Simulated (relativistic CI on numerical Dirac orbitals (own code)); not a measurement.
Slater and spin-orbit integrals, Th⁵²⁺

Computed by Dirac-Coulomb-Breit CI, separate exchange-only KLI orbitals for each configuration, model QED (radiative potential, 1s self-energy scaled to tabulated hydrogen-like ionisation energies), unscaled Slater integrals (own radial code, finite nucleus).

Slater integrals F^k, G^k are unscaled and averaged over j, outside the closed core [Ar] 3d10; ζ comes from projecting the Hamiltonian with its Breit term on Σ l·s of the shell.

- 4s2 4p6 4d2: F^2(4d,4d) = 317100, F^4(4d,4d) = 216200, ζ(4d) = 172320 cm⁻¹; <r>(4d) = 0.3142, <r^2>(4d) = 0.113 (bohr units).
- 4s2 4p6 4d 4f: ζ(4d) = 172140, F^2(4d,4f) = 320910, F^4(4d,4f) = 207940, G^1(4d,4f) = 309920, G^3(4d,4f) = 219730, G^5(4d,4f) = 163320, ζ(4f) = 35407 cm⁻¹; <r>(4d) = 0.3144, <r^2>(4d) = 0.1132, <r>(4f) = 0.2881, <r^2>(4f) = 0.09354 (bohr units).
- 4s2 4p5 4d3: ζ(4p) = 1.4098e+06, F^2(4d,4d) = 317050, F^4(4d,4d) = 216160, F^2(4p,4d) = 316110, G^1(4p,4d) = 388420, G^3(4p,4d) = 249550, ζ(4d) = 171800 cm⁻¹; <r>(4p) = 0.3152, <r^2>(4p) = 0.1128, <r>(4d) = 0.3142, <r^2>(4d) = 0.113 (bohr units).

Question: Give the Racah parameters of the d shell in 4s2 4p6 4d2.

Answer: B = F²/49 − 5F⁴/441 = 4020 cm⁻¹ and C = 35F⁴/441 = 17159 cm⁻¹.

Averages of the first 10 configurations, taken without configuration mixing, which lowers the lowest level and can move excited configurations by several eV; other configurations of the list can lie among them:

| Configuration | Parity | States | Average energy above the lowest level (eV) |
| --- | --- | --- | --- |
| 4s2 4p6 4d2 | even | 45 | 70.7 |
| 4s2 4p6 4d 4f | odd | 140 | 365.9 |
| 4s2 4p5 4d3 | odd | 720 | 416.7 |
| 4s2 4p5 4d2 4f | even | 3780 | 708.7 |
| 4s 4p6 4d3 | even | 240 | 753.7 |
| 4s 4p6 4d2 4f | odd | 1260 | 1046.0 |
| 4s2 4p6 4f 5s | odd | 28 | 1243.6 |
| 4s2 4p6 4d 5s | even | 20 | 949.3 |
| 4s2 4p6 4d 5p | odd | 60 | 1097.6 |
| 4s2 4p6 4f2 | even | 91 | 664.7 |

Time and hardware: the run behind this took 1.2 s of wall time on one thread of Intel Xeon Platinum 8488C (Sapphire Rapids). The host was shared with other jobs.
